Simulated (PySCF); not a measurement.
C$_{4}$H$_{10}$Cd, charge +1, doublet, at a GFN2-xTB geometry (such geometries of metal compounds can be far from the true shape) (a state made from the parent by changing its charge; the spin is typed, not shown lowest) (core potentials on Cd).

Here is a job for PySCF.
```python
from pyscf import gto, scf, dft

mol = gto.M(
    atom='''
Cd   -0.56124709   -0.26260900   -0.18282574
C    -0.02912920   -0.97170162    1.92626067
C     1.41263543   -0.64102404    2.15316076
H    -0.23772438   -2.04147725    1.91678320
H    -0.71471305   -0.41469871    2.56694675
H     1.60585976    0.43546249    2.11353391
H     2.07666451   -1.17670047    1.46784820
H     1.68261307   -0.96754256    3.16451814
C     0.20965072    1.11002834   -1.84271820
C     1.35659137    1.88554866   -1.27466054
H    -0.65068224    1.72654552   -2.10422473
H     0.49469293    0.42448846   -2.64203515
H     2.19128732    1.24176146   -0.98049018
H     1.05421585    2.52871579   -0.44227247
H     1.73915685    2.55156922   -2.05722865
''',
    basis='def2-sv(p)',
    ecp={'Cd': 'def2-sv(p)'},
    charge=1,
    spin=1,
    verbose=3,
)

mf = dft.UKS(mol)
mf.xc = 'tpss'
mf = mf.density_fit(auxbasis='def2-universal-jkfit')
mf.kernel()
mf.analyze()
```

**Question.** What is the computed nuclear repulsion energy (PySCF with DF-TPSS/def2-SV(P))?

**Answer.** 237.8888 Eh

**Question.** What HOMO energy does DF-TPSS/def2-SV(P) give?

**Answer.** -10.81 eV

**Question.** What is the computed <S^2> (DF-TPSS/def2-SV(P))?

**Answer.** 0.767

**Question.** What is the computed total energy (DF-TPSS/def2-SV(P))?

**Answer.** -325.6886 Eh

These values belong to the state on which the SCF converged, which isn't shown to be the lowest.
